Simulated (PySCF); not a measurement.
Caution: the restricted solution is unstable towards spin-unrestricted or complex orbitals, so a lower solution exists.

**H₅AlSi₂ (charge 0, multiplicity 1)**

These are PBE0-D3(BJ)/def2-TZVP (PySCF) values and carry that method's errors. In this run the bonds changed from the drawn structure [AlH2][Si][SiH3].

| Quantity | Value |
|---|---|
| HOMO | -6.36 eV |
| dipole moment | 0.84 D |
| LUMO | -3.61 eV |
| HOMO–LUMO gap | 2.75 eV |
| total energy | -824.0025 Ha |
| cost | very roughly 30 core-seconds |

Bond lengths (Å): Al1–Si2 2.480, Al1–Si3 2.678, Al1–H4 1.594, Al1–H5 1.587, Si2–Si3 2.377, Si3–H6 1.552, Si3–H7 1.488, Si3–H8 1.485. Angles (°): Si2–Al1–Si3 54.7, Si2–Al1–H4 110.6, Si2–Al1–H5 125.0, Si3–Al1–H4 104.4, Si3–Al1–H5 110.8, H4–Al1–H5 124.1, Al1–Si2–Si3 66.9, Al1–Si3–Si2 58.4, Al1–Si3–H6 51.3, Al1–Si3–H7 117.1, Al1–Si3–H8 128.0, Si2–Si3–H6 109.7, Si2–Si3–H7 109.7, Si2–Si3–H8 119.5, H6–Si3–H7 102.4, H6–Si3–H8 102.3, H7–Si3–H8 111.7.
